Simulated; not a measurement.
Strength of the C–C bond: C4H6O4 → 2 C2H3O2

Species: C4H6O4 (dimethyl oxalate) `COC(=O)C(=O)OC`, singlet; C2H3O2 `CO[C]=O`, doublet. 

Shapes, held fixed at every level: PBE0-D4/def2-TZVP. Flexible molecules stand in one conformer, not always the lowest. Programs: an electronic-structure code. Electronic energies: no zero-point or thermal term.

Question: Estimate ΔE of this reaction.

Answer: The highest level, CCSD(T)/CBS estimate, gives ΔE = +376.8 kJ/mol; the levels span +352.0 to +388.0. The column of differences is taken from that level and isn't an error. No measured value is set beside it here. Open shells run unrestricted. The CBS estimate extrapolates MP2 from def2-TZVPP and def2-QZVPP and adds CCSD(T) − MP2 in the triple-zeta set, cores frozen.

```tsv
level	kind	ΔE (kJ/mol)	less CCSD(T)/CBS estimate
MP2/def2-SVP	perturbation theory	+385.2	+8.4
MP2/def2-TZVPP	perturbation theory	+388.0	+11.2
PBE-D4/def2-TZVPP	GGA	+358.5	-18.3
r2SCAN-D4/def2-TZVPP	meta-GGA	+352.0	-24.8
wB97X-V/def2-TZVPP	range-separated hybrid	+373.5	-3.3
B2PLYP/def2-TZVPP	double hybrid	+352.3	-24.5
CCSD(T)/def2-TZVPP	coupled cluster or CI	+369.1	-7.7
CCSD(T)/CBS estimate	coupled cluster or CI	+376.8	0.0
```

Run times: 13 of the runs behind this (inputs of 7 to 14 atoms) took 2.9 s to 4.3 min of wall time each (median 9 s), on 2 threads of AMD EPYC 7R13 (where recorded), plus one NVIDIA H100 GPU for 6 of the runs. Some hosts and some GPUs were shared with other jobs. The program was a development build.
